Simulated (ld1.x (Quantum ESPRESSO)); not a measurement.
# How hard is this B (Z = 5) TM potential?

```json
{"Element": "boron (B)", "Generator": "ld1.x (Quantum ESPRESSO) 7.5", "Type": "norm-conserving Troullier–Martins (Kleinman–Bylander form)", "Functional": "BP86", "Relativity": "scalar-relativistic", "Frozen core": "[He]", "Valence charge": "3", "Reference configuration": "2s2 2p1", "Partial waves": "2s (bound): rc 1.30 bohr; 2p (bound): rc 2.85 bohr", "Local potential": "the p channel", "Core correction": "Bessel-smoothed model core, default radius (core density twice the valence density)"}
```

The pseudo-atom Hamiltonian at the reference potential is diagonalised in spherical Bessel functions j_l(qr) that vanish at 20 bohr, with q² up to the cutoff. All-electron valence levels (Ry): 2s -0.7017, 2p -0.2714.

Task: How do the lowest levels (Ry) of each channel move with the cutoff, and are there ghosts?

Result:

| cutoff (Ry) | s #1 | s #2 | p #1 | p #2 | d #1 | f #1 | Σ f·Δε (mRy) |
| --- | --- | --- | --- | --- | --- | --- | --- |
| 8 | -0.6601 | -0.0101 | -0.2310 | 0.0265 | 0.0603 | 0.1068 | 123.5 |
| 10 | -0.6695 | -0.0104 | -0.2534 | 0.0255 | 0.0603 | 0.1068 | 82.4 |
| 15 | -0.6871 | -0.0111 | -0.2707 | 0.0247 | 0.0603 | 0.1068 | 29.9 |
| 18 | -0.6953 | -0.0114 | -0.2713 | 0.0247 | 0.0603 | 0.1068 | 12.9 |
| 25 | -0.6998 | -0.0116 | -0.2713 | 0.0247 | 0.0603 | 0.1068 | 3.8 |
| 30 | -0.7006 | -0.0117 | -0.2714 | 0.0246 | 0.0603 | 0.1068 | 2.3 |
| 35 | -0.7006 | -0.0117 | -0.2714 | 0.0246 | 0.0603 | 0.1068 | 2.1 |
| 45 | -0.7008 | -0.0117 | -0.2714 | 0.0246 | 0.0603 | 0.1068 | 1.7 |
| 50 | -0.7011 | -0.0117 | -0.2714 | 0.0246 | 0.0603 | 0.1068 | 1.1 |
| 60 | -0.7014 | -0.0117 | -0.2714 | 0.0246 | 0.0603 | 0.1068 | 0.5 |
| 70 | -0.7016 | -0.0117 | -0.2714 | 0.0246 | 0.0603 | 0.1068 | 0.1 |
| 400 | -0.7017 | -0.0117 | -0.2714 | 0.0246 | 0.0603 | 0.1068 | 0.0 |

Result: no extra level below or beside the all-electron valence levels (s, p, d, f tested); 10 mRy is reached at 21 Ry and 1 mRy at 55 Ry.

1 of 7 tests not solved or not reliable.

The run behind this took 1.4 s of wall time on one thread (processor not recorded).
